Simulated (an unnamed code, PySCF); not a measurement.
C3H6N2Si, SMILES C1=NC[SiH2]N=C1. Atoms are numbered in the order given.

```xyz
12

C      1.1629    -1.1975     0.1174
N     -0.0137    -1.6837     0.1784
C     -1.1868    -0.8558    -0.1246
Si    -0.9239     1.0081     0.1410
N      0.8048     1.2418    -0.1716
C      1.5659     0.2205    -0.1675
H      2.0008    -1.8879     0.3101
H     -2.0523    -1.2758     0.4136
H     -1.4191    -1.0196    -1.1950
H     -1.7152     1.8223    -0.8192
H     -1.2147     1.4616     1.5309
H      2.6518     0.3513    -0.3512
```

Geometry: B3LYP-D3(BJ)/def2-SVP. The structure was generated by enumeration, and PubChem lists no compound with its InChIKey, so it may never have been made. Other conformers were not sampled.

Two levels are set side by side: PBE-D3(BJ)/def2-SVP (unnamed code) and B3LYP-D3(BJ)/def2-SVP (unnamed code). Each level has its own optimised geometry; the coordinates shown are those of the second. Frequencies come from the Hessian of PySCF at each geometry. Differences are taken from unrounded values.

```json
[
 {"quantity": "mean bond length (Å)", "B3LYP-D3(BJ)": "1.382"},
 {"quantity": "bond C1–N2 (Å)", "B3LYP-D3(BJ)": "1.275"},
 {"quantity": "bond C1–C6 (Å)", "B3LYP-D3(BJ)": "1.501"},
 {"quantity": "bond N2–C3 (Å)", "B3LYP-D3(BJ)": "1.467"},
 {"quantity": "bond C3–Si4 (Å)", "B3LYP-D3(BJ)": "1.901"},
 {"quantity": "bond Si4–N5 (Å)", "B3LYP-D3(BJ)": "1.772"},
 {"quantity": "bond N5–C6 (Å)", "B3LYP-D3(BJ)": "1.274"},
 {"quantity": "bond C1–H7 (Å)", "B3LYP-D3(BJ)": "1.103"},
 {"quantity": "bond C3–H8 (Å)", "B3LYP-D3(BJ)": "1.102"},
 {"quantity": "bond C3–H9 (Å)", "B3LYP-D3(BJ)": "1.108"},
 {"quantity": "bond Si4–H10 (Å)", "B3LYP-D3(BJ)": "1.487"},
 {"quantity": "bond Si4–H11 (Å)", "B3LYP-D3(BJ)": "1.491"},
 {"quantity": "bond C6–H12 (Å)", "B3LYP-D3(BJ)": "1.109"},
 {"quantity": "highest harmonic wavenumber (cm⁻¹)", "B3LYP-D3(BJ)": "3082"},
 {"quantity": "mean harmonic wavenumber (cm⁻¹)", "B3LYP-D3(BJ)": "1273"},
 {"quantity": "zero-point energy (kcal/mol)", "B3LYP-D3(BJ)": "54.61"}
]
```

Question: What does PBE-D3(BJ) give, and how far is it from B3LYP-D3(BJ)? (An estimate is asked for; the answer gives what the named calculation found.)

Answer: 
| quantity | PBE-D3(BJ) | PBE-D3(BJ) minus B3LYP-D3(BJ) |
|---|---|---|
| mean bond length (Å) | 1.391 | 0.009 |
| bond C1–N2 (Å) | 1.286 | 0.012 |
| bond C1–C6 (Å) | 1.500 | -0.001 |
| bond N2–C3 (Å) | 1.467 | 0.000 |
| bond C3–Si4 (Å) | 1.909 | 0.008 |
| bond Si4–N5 (Å) | 1.784 | 0.012 |
| bond N5–C6 (Å) | 1.285 | 0.011 |
| bond C1–H7 (Å) | 1.111 | 0.009 |
| bond C3–H8 (Å) | 1.111 | 0.008 |
| bond C3–H9 (Å) | 1.116 | 0.008 |
| bond Si4–H10 (Å) | 1.501 | 0.014 |
| bond Si4–H11 (Å) | 1.504 | 0.014 |
| bond C6–H12 (Å) | 1.118 | 0.009 |
| highest harmonic wavenumber (cm⁻¹) | 3012 | -71 |
| mean harmonic wavenumber (cm⁻¹) | 1232 | -41 |
| zero-point energy (kcal/mol) | 52.85 | -1.76 |

Exact exchange shortens and stiffens bonds; PBE has none. Differences between two approximate levels are no errors against the true value.
